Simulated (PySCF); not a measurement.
# Telling isomers of C5H5F3Si apart by NMR

PySCF 2.14.0 with density-fitted response routines calculation with geometry: GFN2-xTB and GIAO PBE0/pcSseg-1 shieldings; no solvent model, one conformer, fast rotation and ring inversion assumed for equivalent nuclei, no relativistic terms.

Referencing at the same level of theory: ¹H and ¹³C against TMS. Splittings of carbon signals by F and P are missing where no couplings were computed. Where no couplings were computed, multiplicities follow the n + 1 count of equivalent neighbours, and m marks all less simple cases (inequivalent or close neighbours, rings, F or P nearby). Shifts are as computed. Against solution values, carbons near 30 ppm lie about +3 ppm off and those near 130 ppm about +5 ppm. Of 1211 compounds with measured shifts, 218 miss one by over three times the rms of a fit or turn the order of signals round; such compounds aren't used in these exercises.

(1) Tabulate the signals of `C=CCC#C[Si](F)(F)F`, `F[Si](F)(F)C1=CCC=C1`, `FC(F)(F)C1=C[SiH2]C=C1`, `C#C/C=C(\C)[Si](F)(F)F`, `C#C/C=C(/C)[Si](F)(F)F`, `C#CC(=C)[SiH2]C(F)(F)F` and their relative energies.

(2) What is the quickest way to tell C=CCC#C[Si](F)(F)F from C#C/C=C(/C)[Si](F)(F)F?

(3) What is the quickest way to tell F[Si](F)(F)C1=CCC=C1 from FC(F)(F)C1=C[SiH2]C=C1?

(4) What is the quickest way to tell FC(F)(F)C1=C[SiH2]C=C1 from C#C/C=C(/C)[Si](F)(F)F?

Results:

(1) 
```tsv
SMILES	carbon types	δC	δH	E rel. (kcal/mol)
C=CCC#C[Si](F)(F)F	2×C 1×CH 2×CH2	139.1, 126.8, 114.5, 75.2, 28.5	6.06 (m, 1H), 5.52 (m, 1H), 5.52 (m, 1H), 3.15 (d, 2H)	33.4
F[Si](F)(F)C1=CCC=C1	1×C 3×CH 1×CH2	162.6, 142.9, 139.9, 135.5, 48.3	7.45 (m, 1H), 6.88 (m, 1H), 6.84 (m, 1H), 3.27 (m, 2H)	0.0
FC(F)(F)C1=C[SiH2]C=C1	2×C 3×CH	157.1, 153.8, 138.2, 137.4, 131.7	7.45 (m, 1H), 6.85 (m, 1H), 6.46 (m, 1H), 4.74 (m, 2H)	120.5
C#C/C=C(\C)[Si](F)(F)F	2×C 2×CH 1×CH3	146.5, 134.3, 103.5, 82.6, 20.9	6.26 (m, 1H), 3.57 (d, 1H), 2.30 (s, 3H)	35.9
C#C/C=C(/C)[Si](F)(F)F	2×C 2×CH 1×CH3	148.7, 136.2, 96.2, 85.0, 26.2	6.48 (m, 1H), 3.11 (d, 1H), 2.09 (s, 3H)	37.6
C#CC(=C)[SiH2]C(F)(F)F	3×C 1×CH 1×CH2	156.4, 139.5, 124.4, 92.5, 87.0	7.05 (br s, 1H), 6.82 (br s, 1H), 4.58 (m, 2H), 3.04 (s, 1H)	162.8
```

Energies are electronic energies at PBE0/pcSseg-1 on these geometries, without zero-point or thermal terms, each for the one conformer computed, which needn't be the lowest.

(2) Both give the same number of carbon signals, but DEPT or the intensities differ. The first has a terminal =CH2 carbon at 126.8 ppm, the second an allylic methyl carbon (CH3) at 26.2 ppm. Their most deshielded carbons lie at 139.1 and 148.7 ppm. In the proton spectra the most deshielded non-exchanging signals are 6.06 (m, 1H) and 6.48 (m, 1H).

(3) Both give the same number of carbon signals, but DEPT or the intensities differ. The first has an allylic sp3 CH2 at 48.3 ppm, the second a fully substituted alkene carbon (C) at 157.1 ppm. Their most deshielded carbons lie at 162.6 and 157.1 ppm.

(4) Both give the same number of carbon signals, but DEPT or the intensities differ. The first has an alkene CH at 153.8 ppm, the second an allylic methyl carbon (CH3) at 26.2 ppm. Their most deshielded carbons lie at 157.1 and 148.7 ppm. In the proton spectra the most deshielded non-exchanging signals are 7.45 (m, 1H) and 6.48 (m, 1H).

Timing: 6 timed runs behind this (PBE0/pcSseg-1 NMR shielding; inputs of 14 atoms) needed 71 s to 2.2 min of wall time each (median 81 s), on one thread of AMD EPYC or Intel Xeon at 2.5 GHz. The hosts were shared with other jobs.
